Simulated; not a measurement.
All-electron atom: Ho4+ in [Xe] 4f9. Calculated with a radial shooting solver on a logarithmic mesh with Libxc functionals: Dirac Kohn-Sham, PBE, spin-unpolarised, spherical densities, finite nucleus; open shells fill j = l - 1/2 first; Fermi nuclear charge, rms radius 5.2022 fm.

X-ray form factor f0, the Fourier transform of the density (f0(0) = 63):

sin(theta)/lambda (1/angstrom)  f0 (electrons)
0.05                                    62.441
0.1                                     60.840
0.15                                    58.408
0.2                                     55.425
0.25                                    52.179
0.3                                     48.907
0.4                                     42.860
0.5                                     37.786
0.6                                     33.584
0.8                                     26.999
1                                       22.243
1.25                                    18.352
1.5                                     15.900
2                                       12.390

Run time: the run behind this needed 0.15 s of wall time on one thread (processor not recorded).
